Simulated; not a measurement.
Stepwise reaction of `NB(N)N` with methanol, as a gas-phase model of exchange steps in deposition or etching. ΔE in kJ/mol.

Calculated with an electronic-structure code (gas phase, PBE0-D4/def2-TZVP geometries, no zero-point term in ΔE). CCSD(T)/CBS adds triple-zeta CCSD(T) − MP2 to the extrapolated MP2 energy (def2 sets, frozen cores). This one scheme is used for every species. DFT in def2-TZVPP. B3LYP here is the variant with VWN-RPA as its local correlation; programs differ in this. One conformer a species, not always the lowest.

```tsv
step	reaction	PBE-D4	B3LYP-D4	ωB97M-V	CCSD(T)/CBS
1	`NB(N)N` + CH₃OH → `COB(N)N` + NH₃	-38.0	-40.4	-39.9	-39.7
2	`COB(N)N` + CH₃OH → `COB(N)OC` + NH₃	-36.3	-39.8	-39.3	-39.8
```

(1) Give the row of step 3, `COB(N)OC` + CH₃OH → `COB(OC)OC` + NH₃. (Best estimate.)

(2) By hand: ΔE of the 3 steps together at CCSD(T)/CBS.

## Answers

(1) The calculation gave: 
```tsv
step	reaction	PBE-D4	B3LYP-D4	ωB97M-V	CCSD(T)/CBS
3	`COB(N)OC` + CH₃OH → `COB(OC)OC` + NH₃	-33.3	-37.9	-37.3	-38.4
```

(2) (-39.7) + (-39.8) + (-38.4) = -117.9 kJ/mol, or -39.3 kJ/mol a step.

In ΔE the steps differ by no more than 1.4 kJ/mol. All are downhill at CCSD(T)/CBS. PBE-D4 differs from CCSD(T)/CBS by 1.7 to 5.1 kJ/mol a step. Isolated molecules leave out the surface, adducts and barriers. Largest T1 diagnostic: 0.012.

Wall times of runs on species here: PBE0-D4/def2-TZVP vibrational analysis (5 runs), 7.5 s to 3.2 min each. They ran on 2 to 8 threads of various AMD EPYC and Arm Neoverse processors (where recorded), plus one NVIDIA H100 GPU for one of the runs. Some shared hosts and GPUs; development build.
